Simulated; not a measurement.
Results of a calculation; reference values are marked as such.
Au10+, 69 electrons, occupied as [Kr] 4d10 4f14 5s1 5p6 5d2 (not the ground configuration). Code: a radial shooting solver on a logarithmic mesh with Libxc functionals. Model: scalar-relativistic Kohn-Sham, PBE, spin-polarised, spherical densities, finite nucleus; open shells are filled with parallel spins first (spin-orbit coupling, left out, can overturn this in heavy ions); Fermi nuclear charge, rms radius 5.4371 fm.

Normalised radial functions P(r) = r R(r), r in bohr:

r	5d up	5d down
0.001106	0.0000	0.0000
0.001452	0.0000	0.0000
0.001921	0.0001	0.0001
0.002521	0.0001	0.0001
0.003336	0.0003	0.0003
0.004378	0.0006	0.0006
0.005793	0.0012	0.0012
0.007604	0.0025	0.0025
0.009981	0.0050	0.0050
0.01321	0.0103	0.0103
0.01733	0.0203	0.0202
0.02293	0.0395	0.0394
0.0301	0.0724	0.0722
0.03983	0.1277	0.1272
0.05228	0.2055	0.2047
0.06917	0.3015	0.3003
0.0908	0.3773	0.3758
0.1192	0.3740	0.3724
0.1577	0.2160	0.2149
0.207	-0.0962	-0.0962
0.2739	-0.4469	-0.4453
0.3595	-0.5722	-0.5692
0.4756	-0.2953	-0.2914
0.6243	0.2855	0.2887
0.826	0.8698	0.8680
1.084	1.0835	1.0775
1.423	0.8577	0.8581
1.883	0.4281	0.4365
2.472	0.1300	0.1348
3.27	0.0191	0.0204

5d up: eigenvalue -160.82 eV, 2 radial nodes at r = 0.192, 0.552 bohr, <r> = 1.17 bohr, 90 % of the charge inside 1.68 bohr. 5d down (empty): eigenvalue -157.31 eV, 2 radial nodes at r = 0.192, 0.551 bohr, <r> = 1.17 bohr, 90 % of the charge inside 1.69 bohr.

The run behind this took 0.23 s on one thread (processor not recorded).
